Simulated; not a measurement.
Molecule: Be₂ (charge 0, singlet). 
Structure (B3LYP-D3(BJ)/def2-TZVP minimum search):
```xyz
2

Be     0.0000     0.0000    -1.3100
Be     0.0000     0.0000     1.3100
```

Quantity: atomisation energy (electronic, to ground-state atoms), in eV. Correlated levels leave the core frozen unless marked. UHF or UKS for open shells. Spin-orbit coupling is left out. Non-relativistic. CBS marks a two-point X^-3 extrapolation of the correlation energy; Hartree-Fock from the larger set.

```csv
level,program,atomisation energy (eV)
HF/def2-QZVPP,unnamed code,-0.24
```

### Question
Predict the CCSD(T)/CBS(def2-TZVPPD,def2-QZVPPD) result.

### Answer
0.08 eV
